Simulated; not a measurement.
Frontier orbitals of CH₆BClSi, SMILES `CB([SiH3])Cl`.

Cartesian coordinates in Å:
```
C 0.386 1.545 -0.071
B 0.557 0.060 0.348
Si -0.720 -1.433 -0.150
Cl 1.949 -0.413 1.314
H -0.644 1.883 0.084
H 0.539 1.604 -1.158
H 1.077 2.238 0.410
H 0.020 -2.571 -0.762
H -1.775 -0.984 -1.101
H -1.389 -1.929 1.085
```

The species carries charge 0 and has multiplicity 1. The geometry is a stationary point of PBE0-D4/def2-TZVP. Basis def2-TZVPP.

```tsv
functional	HOMO (eV)	LUMO (eV)	gap (eV)
PBE	-6.59	-2.71	3.88
revPBE	-6.54	-2.62	3.92
PBE0	-7.83	-1.78	6.05
ωB97M-V	-9.98	0.25	10.23
```

From PBE to PBE0 the HOMO moves by −1.24 eV and the LUMO by +0.93 eV, and with ωB97M-V by −3.39 and +2.96 eV, so the gap grows from 3.88 to 10.23 eV with exact exchange. A positive LUMO is unbound and depends on the basis.

Wall times of runs on this molecule (10 atoms): PBE0-D4/def2-TZVPP single point, 6.5 s; PBE0-D4/def2-TZVP vibrational analysis, 7.9 min. They ran on 2 threads (processor not recorded). The program was a development build.
